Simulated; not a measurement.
Results of a calculation; reference values are marked as such.
Species: Tc3+. Configuration: [Kr] 4d(up 3.25, down 0.75) (fractional occupations, a model configuration).

Level of theory: scalar-relativistic Kohn-Sham, PBE, spin-polarised, spherical densities, point nucleus (a radial shooting solver on a logarithmic mesh with Libxc functionals).

Energy parts (hartree):
total: -4283.73921
kinetic: 4423.43709
electron-nucleus: -10279.12347
Hartree: 1699.36251
exchange-correlation: -127.41533

Orbitals (lengths in bohr, moments of r in powers of bohr):
orbital	occ.	eigenvalue (hartree)	<1/r>	<r^4>
1s up	1	-768.0489	44.71	6.519e-06
1s down	1	-768.0492	44.71	6.519e-06
2s up	1	-110.5597	10.09	0.001197
2s down	1	-110.5463	10.09	0.001197
2p up	3	-99.06617	9.793	0.0008578
2p down	3	-99.05616	9.794	0.0008576
3s up	1	-20.19435	3.480	0.06030
3s down	1	-20.18754	3.480	0.06025
3p up	3	-16.42226	3.312	0.06611
3p down	3	-16.41449	3.312	0.06600
3d up	5	-10.32088	3.082	0.07018
3d down	5	-10.30859	3.082	0.06992
4s up	1	-3.83883	1.295	2.355
4s down	1	-3.77084	1.302	2.329
4p up	3	-2.80160	1.159	3.646
4p down	3	-2.72817	1.165	3.628
4d up	3.25	-1.32463	0.8697	12.57
4d down	0.75	-1.24870	0.8663	13.33

The highest occupied level is 4d down at -33.979 eV. Spin moment in Bohr magnetons: 2.5. The density falls to 0.001 e/bohr^3 at r = 3.26 bohr.

Timing: the calculation behind this took 0.15 s of wall time on one thread (processor not recorded).
